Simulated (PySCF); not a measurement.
Fill in the blanks.

(HCd-mu-OMe)2, C₂H₈Cd₂O₂ (singlet state).
Cartesian coordinates in Å at the PBE0-D3(BJ)/def2-SVP level; atoms count from 1:
```
atom  x, y, z in Å
Cd1    0.400   -0.455    1.581
H2     0.834   -0.925    3.121
O3    -1.261   -0.365    0.214
C4    -2.579   -0.749    0.461
Cd5   -0.410    0.476   -1.581
H6    -0.833    0.914   -3.132
O7     1.241    0.425   -0.203
C8     2.578    0.734   -0.448
H9    -3.235   -0.536   -0.404
H10   -2.667   -1.834    0.668
H11   -3.014   -0.217    1.329
H12    3.195   -0.168   -0.633
H13    3.040    1.271    0.403
H14    2.692    1.387   -1.334
```

| property | level | value |
| --- | --- | --- |
| rotational constants A, B, C | PBE0-D3(BJ)/def2-SVP | ? |
| dipole moment | CAM-B3LYP/def2-SVPD | 0.06 D |
| HOMO energy | CAM-B3LYP/def2-SVPD | ? |
| LUMO energy | CAM-B3LYP/def2-SVPD | 0.31 eV |
| lowest singlet excitation | TDDFT CAM-B3LYP/def2-SVPD | 5.85 eV (212 nm, f = 0.000) |
| strongest line among the 10 lowest singlet transitions | TDDFT CAM-B3LYP/def2-SVPD | S7 at 6.59 eV (188 nm, f = 0.299) |
| lowest triplet excitation (Tamm–Dancoff) | TDA CAM-B3LYP/def2-SVPD | ? |
| static isotropic polarisability | CAM-B3LYP/def2-SVPD | 95.8 au |
| vertical ionisation energy | ΔSCF CAM-B3LYP/def2-SVPD | 9.45 eV |
| 13C chemical shifts (computed TMS as zero) by class | GIAO PBE0/pcSseg-1 (def2-TZVP on Cd) | 60.3 (C4/C8) ppm |
| 1H chemical shifts (computed TMS as zero) by class | GIAO PBE0/pcSseg-1 (def2-TZVP on Cd) | ? |

Electronic properties: PySCF, gas phase, density fitting. Atoms past krypton carry effective core potentials; spin–orbit coupling is left out. Atoms bound to Cd lack the heavy atom's spin–orbit term in their shielding, so their NMR values are less reliable.

(1) What is the lowest triplet excitation (Tamm–Dancoff)?

(2) The 1H chemical shifts (computed TMS as zero) by class?

(3) What are the rotational constants A, B, C?

(4) The HOMO energy?

Answers

(1) 5.56 eV.

(2) 4.37 (H2/H6), 3.99 (H9/H10/H11/H12/H13/H14) ppm.

(3) 1.702, 0.737, 0.518 GHz.

(4) -8.85 eV.

The rotational constants make it an asymmetric top with κ = (2B − A − C)/(A − C) = -0.63, nearer the prolate limit (−1). The 10 singlets span 5.85 to 6.82 eV, and their oscillator strengths add up to 0.51. With B = h/(8π²I), that is 505.379 GHz u Å² over I, the principal moments of inertia are 296.9, 685.5 and 975.9 u Å² (most abundant isotopes). The principal polarisabilities are 73.7, 102.8 and 110.8 au; their mean is the isotropic value.

Wall time of the runs with 14 atoms in the input: PBE0/pcSseg-1 Cd:def2-TZVP NMR shielding, 43 s; TDDFT CAM-B3LYP/def2-SVPD, 4.5 min; PBE0-D3(BJ)/def2-SVP geometry optimisation, 5.9 min. They ran on one thread of Arm Neoverse V1. This isn't a like-for-like benchmark. The hosts were shared with other jobs, which can slow a run.
